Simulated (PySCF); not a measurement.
Br3Sb, charge +2, singlet, geometry from GFN2-xTB of the parent state (a state made from the parent by changing its charge) (core potentials on Sb); DF-HF/def2-SVP (PySCF).

PySCF was given this input:
```python
from pyscf import gto, scf

mol = gto.M(
    atom='''
Sb   -0.004140   -0.010644    0.885161
Br    0.534811   -2.115639   -0.452946
Br    1.572372    1.526862   -0.404293
Br   -2.101151    0.604288   -0.432567
''',
    basis='def2-svp',
    ecp={'Sb': 'def2-svp'},
    charge=2,
    spin=0,
    verbose=4,
)

mf = scf.RHF(mol)
mf = mf.density_fit(auxbasis='def2-universal-jkfit')
mf.kernel()
```

Q: Predict the main parts of the log of this PySCF run.

A: 
```
PySCF version 2.14.0

[INPUT] verbose = 4
[INPUT] num. atoms = 4
[INPUT] num. electrons = 126
[INPUT] charge = 2
[INPUT] spin (= nelec alpha-beta = 2S) = 0
[INPUT] symmetry False subgroup None
[INPUT] Mole.unit = angstrom
[INPUT] Symbol           X                Y                Z      unit          X                Y                Z       unit  Magmom
[INPUT]  1 Sb    -0.004140000000  -0.010644000000   0.885161000000 AA   -0.007823466156  -0.020114244870   1.672711866146 Bohr   0.0
[INPUT]  2 Br     0.534811000000  -2.115639000000  -0.452946000000 AA    1.010646318405  -3.997978288449  -0.855943889217 Bohr   0.0
[INPUT]  3 Br     1.572372000000   1.526862000000  -0.404293000000 AA    2.971352445935   2.885351010006  -0.764003044079 Bohr   0.0
[INPUT]  4 Br    -2.101151000000   0.604288000000  -0.432567000000 AA   -3.970599936356   1.141938820361  -0.817433160525 Bohr   0.0

nuclear repulsion = 1014.22730197709
number of shells = 46
number of NR pGTOs = 283
number of NR cGTOs = 122
basis = def2-svp
ecp = {'Sb': 'def2-svp'}

******** <class 'pyscf.df.df_jk.DFRHF'> ********
method = DFRHF
initial guess = minao
damping factor = 0
level_shift factor = 0
DIIS = <class 'pyscf.scf.diis.CDIIS'>
diis_start_cycle = 1
diis_space = 8
diis_damp = 0
SCF conv_tol = 1e-09
SCF conv_tol_grad = None
SCF max_cycles = 50
direct_scf = False
Set gradient conv threshold to 3.16228e-05
Initial guess from minao.
******** <class 'pyscf.df.df.DF'> ********
auxbasis = def2-universal-jkfit
init E= -7926.56337513429
  HOMO = -0.689934532319355  LUMO = -0.679594709886535  gap/eV = 0.28136
cycle= 1 E= -7953.58919511512  delta_E=  -27  |g|= 2.01  |ddm|= 9.61
  HOMO = -0.680260914154445  LUMO = -0.501517371056345  gap/eV = 4.86386
cycle= 2 E= -7953.69185477453  delta_E= -0.103  |g|= 1.69  |ddm|= 5.22

WARN: HOMO -0.695685530971796 == LUMO -0.6949288103279

cycle= 3 E= -7954.56473049992  delta_E= -0.873  |g|= 0.466  |ddm|= 3.47
  HOMO = -0.739158559198565  LUMO = -0.654111913944803  gap/eV = 2.31424
cycle= 4 E= -7954.6486718569  delta_E= -0.0839  |g|= 0.0925  |ddm|= 0.623
  HOMO = -0.767457076438103  LUMO = -0.616738642270242  gap/eV = 4.10126
cycle= 5 E= -7954.65395265983  delta_E= -0.00528  |g|= 0.0291  |ddm|= 0.215
  HOMO = -0.774917929987964  LUMO = -0.611901817339941  gap/eV = 4.43589
cycle= 6 E= -7954.65463703547  delta_E= -0.000684  |g|= 0.0115  |ddm|= 0.0943
  HOMO = -0.776223326818685  LUMO = -0.610543912530531  gap/eV = 4.50837
cycle= 7 E= -7954.65482477573  delta_E= -0.000188  |g|= 0.00308  |ddm|= 0.0607
  HOMO = -0.776710910655735  LUMO = -0.610179080831351  gap/eV = 4.53156
cycle= 8 E= -7954.65484090843  delta_E= -1.61e-05  |g|= 0.0009  |ddm|= 0.0173
  HOMO = -0.776627286531644  LUMO = -0.609984691994192  gap/eV = 4.53458
cycle= 9 E= -7954.65484201952  delta_E= -1.11e-06  |g|= 0.000157  |ddm|= 0.00459
  HOMO = -0.776648049038698  LUMO = -0.609999843602196  gap/eV = 4.53473
cycle= 10 E= -7954.654842043  delta_E= -2.35e-08  |g|= 6.16e-05  |ddm|= 0.000663
  HOMO = -0.776646481226587  LUMO = -0.609999347794982  gap/eV = 4.53470
cycle= 11 E= -7954.65484204437  delta_E= -1.38e-09  |g|= 3.84e-05  |ddm|= 0.00014
  HOMO = -0.77664628218004  LUMO = -0.609997157305116  gap/eV = 4.53475
cycle= 12 E= -7954.65484204505  delta_E= -6.77e-10  |g|= 9.81e-06  |ddm|= 7.3e-05
  HOMO = -0.776647221496478  LUMO = -0.609997913973693  gap/eV = 4.53476
Extra cycle  E= -7954.65484204508  delta_E= -3.27e-11  |g|= 8.79e-06  |ddm|= 2.76e-05
converged SCF energy = -7954.65484204508
```
